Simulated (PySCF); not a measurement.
**From a computed spectrum to the compound**

A species of 5 atoms with charge 1 has these harmonic modes (PBE0, small Gaussian bases with core potentials, PySCF 2.14.0):

| cm⁻¹ | km/mol | symmetry |
| --- | --- | --- |
| 47 | 8.0 | a1 |
| 132 | 9.2 | b1 |
| 136 | 0.0 | a2 |
| 145 | 3.5 | b2 |
| 208 | 1.7 | a1 |
| 421 | 113.3 | b2 |
| 422 | 31.3 | a1 |
| 2275 | 323.5 | b2 |
| 2281 | 82.3 | a1 |

Task: Which species is it, and in which structure?

Result: [Yb(CN)2]+ (singlet in the valence; each metal's 4f electrons, 13 of them, lie in its core potential, out of spins and levels):
```xyz
5

Yb    0.0000    0.0000   -0.3593
C     1.8221    0.0000    0.8825
N     2.8282    0.0000    1.4753
C    -1.8221    0.0000    0.8825
N    -2.8282    0.0000    1.4753
```
Ideal gas at 298.15 K and 1 bar: S = 365.3 J/(mol K), Cp = 85.2 J/(mol K), H − H(0 K) = 20.3 kJ/mol (rigid rotor, harmonic modes, spin degeneracy alone, that of the 4f electrons in the core included; the modes under 60 cm⁻¹ make these uncertain). An lcecp potential fixes the number of 4f electrons, so in runs with it no electron can move into or out of that shell.
 The answer isn't unique; the calculation gave this one.

Cost: the PySCF run behind this (5 atoms in its input) took 31 s of wall time on 2 threads of Arm Neoverse V2. The host was shared with other jobs.
